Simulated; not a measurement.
At2+, configuration [Xe] 4f14 5d9.5 6s2 6p3.5 (fractional occupations, a model configuration).

Calculated with a radial shooting solver on a logarithmic mesh with Libxc functionals: Dirac Kohn-Sham, RPBE, spin-unpolarised, spherical densities, point nucleus; open shells are shared between the two j in proportion to 2j + 1.

Energy parts (eV):
total: -623861.98
kinetic: 736929.43
electron-nucleus: -1585958.77
Hartree: 236474.59
exchange-correlation: -11307.23

Orbitals (lengths in bohr, moments of r in powers of bohr; r(max) is where P^2 peaks):
orbital     occ.  eigenvalue (eV)      <r>    r(max)  small-component weight
1s1/2          2        -95784.28  0.01528  0.009288                1.06e-01
2s1/2          2        -17366.37  0.06355   0.05452                2.47e-02
2p1/2          2        -16696.72  0.05196   0.03964                2.48e-02
2p3/2          4        -14096.13  0.06126   0.04771                2.15e-02
3s1/2          2        -4253.624   0.1652    0.1535                8.35e-03
3p1/2          2        -3951.390   0.1559    0.1428                8.30e-03
3p3/2          4        -3365.078   0.1728    0.1590                7.36e-03
3d3/2          4        -2875.241   0.1498    0.1231                7.25e-03
3d5/2          6        -2752.000   0.1548    0.1275                7.00e-03
4s1/2          2        -1019.109   0.3630    0.3439                2.92e-03
4p1/2          2        -886.6528   0.3632    0.3409                2.82e-03
4p3/2          4        -740.2447   0.3982    0.3733                2.46e-03
4d3/2          4        -526.1809   0.3999    0.3632                2.26e-03
4d5/2          6        -498.8855   0.4109    0.3729                2.17e-03
4f5/2          6        -219.9673   0.4148    0.3255                1.81e-03
4f7/2          8        -213.4704   0.4206    0.3298                1.78e-03
5s1/2          2        -208.0765   0.7883    0.7368                8.37e-04
5p1/2          2        -160.7503   0.8332    0.7673                7.49e-04
5p3/2          4        -130.7937   0.9175    0.8412                6.33e-04
5d3/2        3.8         -63.3287    1.090    0.9464                4.51e-04
5d5/2        5.7         -59.3193    1.124    0.9735                4.26e-04
6s1/2          2         -38.2344    1.865     1.681                1.69e-04
6p1/2    1.16667         -26.6718    2.147     1.895                1.26e-04
6p3/2    2.33333         -22.7139    2.390     2.107                1.02e-04

The highest occupied level is 6p3/2 at -22.714 eV. Summed over all electrons, <r^2> = 55.66 bohr^2, which gives a Langevin (diamagnetic) susceptibility term of -44.1 x 10^-6 cm^3/mol.

Timing: the calculation behind this took 0.2 s (wall time) on one thread (processor not recorded).
